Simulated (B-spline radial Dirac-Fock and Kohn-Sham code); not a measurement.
# Electron momentum distribution of Th³⁰⁺: Compton profiles

System: thorium as Th³⁰⁺, [Kr] 4d10 4f14.

These are calculated numbers from a radial atomic solver; the model is the impulse approximation on relativistic Hartree-Fock (Dirac-Fock) wave functions, averaged over the configuration. pz is in atomic units of momentum; subshell profiles are per electron, for a selection of subshells; open shells are spread over both j values by their weights.

```
 pz   J total  J 1s1/2   J 4s1/2   J 4d3/2   J 4f7/2
  0     2.731  0.00769     0.118    0.0594    0.0474
0.6     2.724  0.00769     0.115    0.0594    0.0474
0.8     2.718  0.00769     0.112    0.0594    0.0474
  1     2.711  0.00769     0.109    0.0594    0.0474
1.2     2.702  0.00769     0.106    0.0594    0.0474
1.4     2.691  0.00768     0.102    0.0594    0.0474
1.6     2.678  0.00768    0.0974    0.0594    0.0474
1.8     2.664  0.00768    0.0925    0.0594    0.0474
  2     2.647  0.00768    0.0874    0.0593    0.0474
2.5     2.598  0.00768    0.0740    0.0591    0.0474
  3     2.535  0.00767    0.0606    0.0586    0.0473
  4     2.369  0.00765    0.0376    0.0561    0.0468
  5     2.154  0.00763    0.0225    0.0508    0.0454
  7     1.653  0.00758    0.0129    0.0339    0.0382
 10     1.027  0.00747    0.0115    0.0115    0.0225
 15    0.5139  0.00721   0.00324   0.00251   0.00639
 20    0.2926  0.00687   0.00126   0.00231   0.00164
 30    0.1171  0.00601  0.000799  0.000928  0.000122
 40   0.05614  0.00506  0.000193  0.000250  1.26e-05
 60   0.01844  0.00330  3.84e-05  2.08e-05    < 1e-6
100  0.004306  0.00126  2.22e-05    < 1e-6    < 1e-6
```

J(0) = 2.731. The 4f7/2 subshell gives the largest part, 14 %.

Mean momentum ⟨p⟩ by subshell (a.u.): 1s1/2 107, 2s1/2 38.0, 2p1/2 49.4, 2p3/2 40.3, 3s1/2 18.9, 3p1/2 22.5, 3p3/2 19.8, 3d3/2 23.8, 3d5/2 23.0, 4s1/2 10.2, 4p1/2 11.5, 4p3/2 10.4, 4d3/2 11.7, 4d5/2 11.4, 4f5/2 12.5, 4f7/2 12.3.
